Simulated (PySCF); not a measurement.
C₄H₈OSi, SMILES C([SiH3])(CC=O)=C. Heavy atoms are numbered as in [CH2:1]=[C:2]([SiH3:3])[CH2:4][CH:5]=[O:6]. Hydrogens are named by the atom that carries them.

Geometry optimised at B3LYP-D3(BJ)/def2-SVP. The structure was generated by enumeration, and PubChem lists no compound with its InChIKey, so it may never have been made. The values are those of a single conformer.

Calculation: B3LYP/def2-TZVP (PySCF).

ESP charges are fitted to the potential on shells at 1.4 to 2.0 van der Waals radii. Atomic charges (e), one atom of each kind:

```
atom        meta-Löwdin  Löwdin  ESP fit    IAO
----------  -----------  ------  -------  -----
C1 (CH2)            ___   -0.17    -0.49  -0.28
C2                  ___   -0.31     0.12  -0.26
Si3 (SiH3)         0.50    0.32     0.14   0.64
C4 (CH2)            ___   -0.23    -0.27  -0.30
C5 (CH)            0.30   -0.28     0.48   0.29
O6                  ___    0.12    -0.46  -0.39
H on C1            0.12    0.13     0.20   0.15
H on Si3          -0.10   -0.04    -0.05  -0.13
H on C4             ___    0.16     0.11   0.15
H on C5            0.07    0.11    -0.01   0.09
```

**Question.** Complete the blanks. (Estimate from the structure and the level; the computed values follow.)

**Answer.** 
- C1 (CH2), meta-Löwdin: -0.23
- C2, meta-Löwdin: -0.20
- C4 (CH2), meta-Löwdin: -0.24
- O6, meta-Löwdin: -0.38
- H on C4, meta-Löwdin: 0.12

**Question.** Give the Mayer and Wiberg (Löwdin basis) orders of the bonds. (The exact figures need the calculation; the answer reports its results.)

**Answer.** 
```csv
bond,Mayer,Wiberg
C1–C2,1.84,2.07
C2–Si3,0.97,1.07
C2–C4,0.89,1.18
C4–C5,0.91,1.22
C5–O6,2.13,2.79
```
